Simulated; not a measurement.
Exchange energies: the exact (Fock) value of the Kohn-Sham orbitals and density-functional approximations, in hartree. Species: Tb4+ [Xe] 4f7; Mn [Ar] 3d5 4s2; Sr [Kr] 5s2. Method: non-relativistic Kohn-Sham, LDA (Slater exchange, Perdew-Wang correlation), spin-polarised, spherical densities, point nucleus; computed with a radial shooting solver on a logarithmic mesh with Libxc functionals. Every spin shell is full or empty, so the densities are truly spherical. Functionals are evaluated on that one density, not self-consistently.

functional      Tb4+        Mn        Sr
exact       -241.301  -50.8170  -101.806
LDA          -231.17   -47.571   -96.300
B88          -241.63   -50.952   -101.88
PBEsol       -236.65   -49.427   -99.291
B86b         -241.51   -50.978   -101.88
APBE         -242.17   -51.200   -102.24
r2SCAN       -241.09   -50.885   -101.76
Tao-Mo       -239.49   -50.701   -101.11
TASK         -236.55   -49.434   -99.325

Timing: 3 timed runs behind this took 0.2 to 0.29 s of wall time each, on one thread (processor not recorded).
